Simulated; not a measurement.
Calculated with an electronic-structure code (gas phase, PBE0-D4/def2-TZVP geometries, no zero-point term in ΔE). CCSD(T)/CBS is the MP2 limit (def2-TZVPP, def2-QZVPP) plus CCSD(T) − MP2 in def2-TZVPP, frozen cores. This one scheme is used for every species. Functionals use def2-TZVPP. B3LYP here is the variant with VWN-RPA as its local correlation; programs differ in this. One conformer a species, not always the lowest.

Reaction (ligand exchange at a B–C bond): `CB(N)[SiH2]Cl` + H–F → `NB(F)[SiH2]Cl` + CH₄

`CB(N)[SiH2]Cl`:

Cartesian coordinates in Å:
```
C 0.717 -1.214 -0.787
B 0.034 0.125 -0.337
N -0.324 1.101 -1.261
Si -0.366 0.488 1.614
Cl -1.509 -1.070 2.374
H 1.704 -1.321 -0.323
H 0.136 -2.075 -0.442
H 0.844 -1.301 -1.871
H -0.777 1.966 -1.019
H -0.163 0.998 -2.251
H 0.852 0.566 2.466
H -1.148 1.738 1.838
```

H–F:

```xyz
2

F     0.278   -0.145    0.336
H    -0.278    0.145   -0.336
```

`NB(F)[SiH2]Cl`:

Cartesian coordinates in Å:
```
N 1.551 0.292 0.370
B 0.229 0.252 0.784
F -0.074 0.578 2.050
Si -1.249 -0.291 -0.494
Cl -0.369 -0.722 -2.326
H 1.821 0.056 -0.570
H 2.311 0.558 0.977
H -1.978 -1.510 -0.061
H -2.243 0.788 -0.729
```

CH₄:

```xyz
5

C     0.000    0.000    0.000
H    -0.300    0.985   -0.357
H     1.019    0.047    0.382
H    -0.047   -0.714   -0.822
H    -0.673   -0.318    0.796
```

```tsv
level	ΔE (eV)
B3LYP-D4	-1.48
PBE	-1.42
r2SCAN	-1.50
MP2/def2-TZVPP	-1.37
```

Q: What does CCSD(T)/CBS give? (Estimate.)

A: the program gave: -1.36 eV. The listed levels differ from it by -0.12, -0.06, -0.14, -0.01 eV.

Largest T1 diagnostic among the species: 0.012.

In def2-TZVPP, CCSD(T) changes the Hartree–Fock value by +0.25 eV (the triples alone add +0.02 eV) and MP2 changes it by +0.28 eV. The D4 term adds +0.07 eV with B3LYP and +0.04 eV with PBE0; it sums over pairs of atoms, weighted by their polarisabilities, and B3LYP, whose exchange is more repulsive, gets the larger term.

CCSD(T)/CBS has its own doubt, a few kJ/mol and more with outer-core shells, so smaller differences from it don't rank the levels.

Wall-clock times of runs on species here (2 to 12 atoms): PBE0-D4/def2-TZVP vibrational analysis (2 runs), 1.2 to 1.7 s each on 2 threads; PBE0-D4/def2-TZVPP single point (4 runs), 0.15 to 3.1 s each on 2 to 4 threads; B3LYP-D4/def2-TZVPP single point (4 runs), 0.25 to 4.8 s each on 2 to 4 threads; PBE0-D4/def2-TZVP relaxation (4 runs), 0.76 to 39 s each on 2 to 4 threads; MP2/def2-QZVPP single point (2 runs), 18 to 25 s each on 4 threads; CCSD(T)/def2-TZVPP single point (4 runs), 0.25 s to 2.6 min each on 2 to 4 threads. They ran on Arm Neoverse V1 or Arm Neoverse V2 (where recorded). Some hosts were shared, and the program was a development build.
